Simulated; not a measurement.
Results of a calculation; reference values are marked as such.
All-electron atom: Fl I in [Rn] 5f14 6d10 7s2 7p2 (a chosen configuration; the ground configuration is not known). Code: a radial shooting solver on a logarithmic mesh with Libxc functionals. Model: Dirac Kohn-Sham, PBE, spin-unpolarised, spherical densities, point nucleus; open shells are shared between the two j in proportion to 2j + 1.

Normalised radial functions P(r) = r R(r) (large component), r in bohr:

```
   r/bohr * 6d5/2 (the largest magnitude, 0.906, reaches the edge; | marks zero)
 0.001004                             *
 0.001393                             *
 0.001934                             *
 0.002685                             *
 0.003727                             *
 0.005173                             *
 0.007182                             *
  0.00997                             *
  0.01384                             |*
  0.01921                             |*
  0.02667                             | *
  0.03732                             |   *
  0.05181                             |     *
  0.07192                             |      *
  0.09984                             |   *
   0.1386                         *   |
   0.1924                    *        |
   0.2671                         *   |
   0.3708                             |        *
   0.5147                             |            *
   0.7145                           * |
   0.9918        *                    |
    1.377  *                          |
    1.927         *                   |
    2.675                   *         |
    3.713                         *   |
    5.154                            *|
    7.155                             *
    9.932                             *
    13.79                             *
```

6d5/2: eigenvalue -15.104 eV, 3 radial nodes at r = 0.119, 0.299, 0.697 bohr, <r> = 1.60 bohr, 90 % of the charge inside 2.40 bohr.

Cost: the calculation behind this needed 0.29 s of wall time on one thread (processor not recorded).
